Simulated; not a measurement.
Cu(NH3)(SeMe) (CH₆CuNSe), 10 atoms. Hardware: 4 threads of Arm Neoverse V1 on a shared host.

Correlated methods freeze 20 core orbitals; core or outer-core shells of Se are correlated, in sets that lack core-valence functions.

(1) How many basis functions does each of these runs have, and roughly what does it cost? RPA@PBE/def2-TZVP, charge 0 triplet, energy, from earlier orbitals; BLYP-D4/def2-TZVP, charge 0 singlet, energy, from earlier orbitals; PBE-D4/def2-TZVPD, charge -1 doublet, energy, from earlier orbitals; PBE-D4/def2-SVP, charge 0 singlet, energy, from earlier orbitals; PBE-D4/def2-TZVPD, charge -1 doublet at the geometry of the charge 0 singlet, energy, from earlier orbitals; B97M-V/def2-TZVP, charge 0 triplet, energy, from earlier orbitals; B97M-V/def2-TZVP, charge 0 singlet, energy, from earlier orbitals; PBE0-D4/def2-TZVP, charge 0 triplet, energy, from earlier orbitals; PBE-D4/def2-TZVP, charge 0 triplet, energy, from earlier orbitals; r2SCAN-D4/def2-TZVP, charge 0 singlet, energy, from earlier orbitals; RPA@PBE/def2-TZVP, charge 0 singlet, energy, from earlier orbitals; BLYP-D4/def2-TZVP, charge 0 triplet, energy, from earlier orbitals.

Results:

(1) Other jobs shared the machine, so times can vary by a factor of up to 3. A dash marks memory too small to be measured apart from the calling script's.

```tsv
run	functions	fitting or Cholesky vectors	wall time	peak host memory (GiB)
PBE-D4/def2-SVP, charge 0 singlet, energy, from earlier orbitals	121	1408	1.4 s	–
BLYP-D4/def2-TZVP, charge 0 singlet, energy, from earlier orbitals	191	1439	2.8 s	–
RPA@PBE/def2-TZVP, charge 0 singlet, energy, from earlier orbitals	191	1499	5.5 s	–
r2SCAN-D4/def2-TZVP, charge 0 singlet, energy, from earlier orbitals	191	1439	5.5 s	–
BLYP-D4/def2-TZVP, charge 0 triplet, energy, from earlier orbitals	191	1439	5.5 s	–
PBE-D4/def2-TZVP, charge 0 triplet, energy, from earlier orbitals	191	1439	5.5 s	–
PBE-D4/def2-TZVPD, charge -1 doublet at the geometry of the charge 0 singlet, energy, from earlier orbitals	233	1551	9.5 s	–
PBE-D4/def2-TZVPD, charge -1 doublet, energy, from earlier orbitals	233	1551	9.5 s	–
RPA@PBE/def2-TZVP, charge 0 triplet, energy, from earlier orbitals	191	1497	10 s	0.56
PBE0-D4/def2-TZVP, charge 0 triplet, energy, from earlier orbitals	191	1553	10 s	0.83
B97M-V/def2-TZVP, charge 0 singlet, energy, from earlier orbitals	191	1439	12 s	–
B97M-V/def2-TZVP, charge 0 triplet, energy, from earlier orbitals	191	1439	25 s	–
```
